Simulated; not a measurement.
Th XVI, configuration [Xe] 4f14 5d7. Method: Dirac Kohn-Sham, BLYP, spin-unpolarised, spherical densities, finite nucleus; open shells fill j = l - 1/2 first; Fermi nuclear charge, rms radius 5.7848 fm; computed with a radial shooting solver on a logarithmic mesh with Libxc functionals.

Spin-orbit splittings of the eigenvalues, e(l+1/2) - e(l-1/2), with zeta = 2 splitting/(2l+1) and mean radii in bohr:

| shell | occ. | splitting (eV) | zeta (eV) | <r> j=l-1/2 | <r> j=l+1/2 |
|---|---|---|---|---|---|
| 2p | 6 | 3434 | 2289 | 0.04745 | 0.05741 |
| 3p | 6 | 786.8 | 524.5 | 0.1430 | 0.1609 |
| 3d | 10 | 161.6 | 64.63 | 0.1389 | 0.1443 |
| 4p | 6 | 203.4 | 135.6 | 0.3298 | 0.3657 |
| 4d | 10 | 37.73 | 15.09 | 0.3633 | 0.3741 |
| 4f | 14 | 9.680 | 2.766 | 0.3651 | 0.3705 |
| 5p | 6 | 49.88 | 33.25 | 0.7111 | 0.7799 |
| 5d | 7 | 8.123 | 3.249 | 0.8518 | 0.8726 |

Cost: the run behind this took 0.16 s of wall time on one thread (processor not recorded).
